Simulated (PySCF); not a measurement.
A made-up structure of CHB$_{2}$F, singlet:

```json
{"atom": "B1", "x (Å)": "-0.3042", "y (Å)": "1.2838", "z (Å)": "-0.3818"}
{"atom": "C2", "x (Å)": "-0.0018", "y (Å)": "0.0222", "z (Å)": "-0.0197"}
{"atom": "B3", "x (Å)": "0.3041", "y (Å)": "-1.2478", "z (Å)": "0.3533"}
{"atom": "F4", "x (Å)": "0.5910", "y (Å)": "-2.4431", "z (Å)": "0.7039"}
{"atom": "H5", "x (Å)": "0.8100", "y (Å)": "-3.1840", "z (Å)": "1.1848"}
```

It is relaxed with PBE-D4/def2-SVP and then PBE0-D4/def2-TZVP (PySCF 2.14 with density fitting (its default auxiliary sets; JK sets also for MP2 and CCSD(T))). Atoms count as bonded within 1.22 times the sum of their covalent radii (H–H: 0.88 Å). The end point is not checked to be a true minimum.

Q: Does its bonding change? (Judge from chemistry; the calculation decides.)

A: Computed: Yes. Formed: B3–H5; broken: F4–H5.

Where it ends: The first stage lowers the energy by 4.51 eV in 67 steps. It ends as CHB₂F ([B][C][BH][F]):
```
5
angstrom
B -0.8623 0.6116 0.8462
C 0.1817 -0.3216 0.9236
B 0.7118 -1.5691 0.3252
F 0.2296 -2.2982 -0.6646
H 1.7407 -1.9186 0.8694
```

Labels in which every atom is bracketed show which atoms are joined, not bond orders.

For scale, one of the runs: PBE0-D4/def2-TZVP relaxation, 130 basis functions, launched by `OMP_NUM_THREADS=2 python run.py`. The run took 68 s on 2 CPU threads of an Arm Neoverse V1 (shared host), with 1.2 GiB of host memory at its peak.
